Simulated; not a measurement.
Reactions of BrH2NSn, SMILES `[NH2][Sn][Br]`.

Gas-phase electronic energies from the program, PBE0-D4/def2-TZVP geometries. CCSD(T)/CBS is the MP2 limit (def2-TZVPP, def2-QZVPP) plus CCSD(T) − MP2 in def2-TZVPP, frozen cores. This one scheme is used for every species, atoms too. Functionals use def2-TZVPP. B3LYP here is the variant with VWN-RPA as its local correlation; programs differ in this. Open shells (•) are unrestricted, without spin–orbit coupling. Spin–orbit coupling would lower the free atoms: clearly for Br; strongly for Sn. def2 core potentials past Kr. For Br, Sn outer-core shells are correlated without core-valence functions, so the limit isn't a true one: a few kJ/mol of doubt a bond, and 10 to 20 or more in all where bonds break to atoms. Scalar relativity is left out up to krypton. Each species was taken in one conformer, which may not be the lowest.

| reaction | CCSD(T)/CBS(def2) (kcal/mol) |
| --- | --- |
| `[NH2][Sn][Br]` + CH₃OH → `C[O][Sn][Br]` + NH₃ | -7.6 |
| `[NH2][Sn][Br]` + `[SiH3]N[SiH3]` → `[NH2][Sn][N]([SiH3])[SiH3]` + HBr | 22.4 |
| `[NH2][Sn][Br]` + H₂S → `[NH2][Sn][SH]` + HBr | 12.7 |
| `[NH2][Sn][Br]` + H₂O → `[NH2][Sn][OH]` + HBr | ? |
| `[NH2][Sn][Br]` + HBr → `[Br][Sn][Br]` + NH₃ | -23.9 |
| `[NH2][Sn][Br]` + CH₄ → `[CH3][Sn][Br]` + NH₃ | 18.8 |
| `[NH2][Sn][Br]` + `O[SiH3]` → `[NH2][Sn][O][SiH3]` + HBr | ? |
| `[NH2][Sn][Br]` → Br• + 2 H• + N• + Sn• | 352.5 |
| `[NH2][Sn][Br]` + H₂O → `[OH][Sn][Br]` + NH₃ | ? |
| `[NH2][Sn][Br]` + CH₃OH → `C[O][Sn][NH2]` + HBr | 21.2 |

(1) Fill in the missing values. (Best estimate.)

Largest T1 diagnostic: 0.017, for `C[O][Sn][NH2]`.

Answers

(1) The program gave: `[NH2][Sn][Br]` + H₂O → `[NH2][Sn][OH]` + HBr: +22.5 kcal/mol; `[NH2][Sn][Br]` + `O[SiH3]` → `[NH2][Sn][O][SiH3]` + HBr: +15.5 kcal/mol; `[NH2][Sn][Br]` + H₂O → `[OH][Sn][Br]` + NH₃: -3.7 kcal/mol.

Wall-clock times of runs on species here (2 to 13 atoms): PBE0-D4/def2-TZVPP single point (18 runs), 0.2 to 7.5 s each on 2 to 4 threads, plus one NVIDIA H100 GPU for one of the runs; PBE0-D4/def2-TZVP vibrational analysis (17 runs), 0.8 s to 2.9 min each on 2 to 4 threads. They ran on various AMD EPYC and Arm Neoverse processors (where recorded). Some hosts and some GPUs were shared, and the program was a development build.
